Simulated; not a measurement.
Consider the redistribution: `S[SiH2][GaH2]` + `C[Se]BF` → `[CH3][GaH][SiH2]S` + `FB[SeH]`.

Computed with an electronic-structure code on PBE0-D4/def2-TZVP structures; ΔE is electronic, products minus reactants. CCSD(T)/CBS adds triple-zeta CCSD(T) − MP2 to the extrapolated MP2 energy (def2 sets, frozen cores). Functionals use def2-TZVPP. For Ga, Se outer-core shells are correlated without core-valence functions, which leaves a few kJ/mol of doubt a bond. Scalar relativity is left out up to krypton. One conformer a species, not always the lowest. Close contacts that the SMILES don't draw, and that count in the energies: S···Ga 2.84 Å in `[CH3][GaH][SiH2]S`.

```json
{"level": "B2PLYP", "ΔE (kJ/mol)": "-32.3"}
{"level": "r2SCAN", "ΔE (kJ/mol)": "-39.1"}
{"level": "HF/def2-TZVPP", "ΔE (kJ/mol)": "-15.1"}
{"level": "CCSD/def2-TZVPP", "ΔE (kJ/mol)": "-33.9"}
```

Question: What does CCSD(T)/CBS give? (An estimate is asked.)

Answer: The calculation gave: -38.8 kJ/mol. The listed levels differ from it by 6.5, -0.3, 23.7, 4.9 kJ/mol.

Largest T1 diagnostic among the species: 0.013.

In def2-TZVPP, CCSD(T) changes the Hartree–Fock value by −21.8 kJ/mol (the triples alone add −3.0 kJ/mol) and MP2 changes it by −24.2 kJ/mol.

CCSD(T)/CBS has its own doubt, a few kJ/mol and more with outer-core shells, so smaller differences from it don't rank the levels.

Wall-clock times of runs on species here (5 to 11 atoms): PBE0-D4/def2-TZVPP single point (4 runs), 1.6 to 3.3 s each on 2 to 4 threads; PBE0-D4/def2-TZVP vibrational analysis (3 runs), 41 to 93 s each on 2 threads. They ran on AMD EPYC 9R45 or Arm Neoverse V2 (where recorded). Some hosts were shared, and the program was a development build.
